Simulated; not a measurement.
Calculated with an electronic-structure code (gas phase, PBE0-D4/def2-TZVP geometries, no zero-point term in ΔE). CCSD(T)/CBS adds triple-zeta CCSD(T) − MP2 to the extrapolated MP2 energy (def2 sets, frozen cores). Functionals use def2-TZVPP. One conformer a species, not always the lowest.

`BSCN` + `[OH][AlH][CH2]S` → `B[O][AlH][CH2]S` + `NCS`  (ligand exchange at a B–S bond)

CCSD(T)/CBS gives -7.6 kcal/mol.

(1) Another level gave -6.5 kcal/mol. Which?
A. CCSD/def2-TZVPP
B. PBE-D4/def2-TZVPP
C. r2SCAN/def2-TZVPP
D. CCSD(T)/def2-TZVPP

Largest T1 diagnostic among the species: 0.013.

## Answers

(1) C. r2SCAN -6.5, CCSD/def2-TZVPP -8.9, CCSD(T)/def2-TZVPP -7.7, PBE-D4 -5.2 kcal/mol.

From PBE to PBE0 (25 % exact exchange), in def2-TZVPP and without D4, ΔE moves by −1.2 kcal/mol. In def2-TZVPP, CCSD(T) changes the Hartree–Fock value by +6.0 kcal/mol (the triples alone add +1.2 kcal/mol) and MP2 changes it by +6.9 kcal/mol.

CCSD(T)/CBS has its own doubt, a few kJ/mol and more with outer-core shells, so smaller differences from it don't rank the levels.

Wall-clock times of runs on species here (8 to 11 atoms): PBE-D4/def2-TZVPP single point (4 runs), 1.6 to 3.4 s each on 2 to 4 threads; PBE0-D4/def2-TZVP vibrational analysis (3 runs), 53 s to 2.5 min each on 2 threads. They ran on Arm Neoverse V1 or Arm Neoverse V2. The hosts were shared with other jobs. The program was a development build.
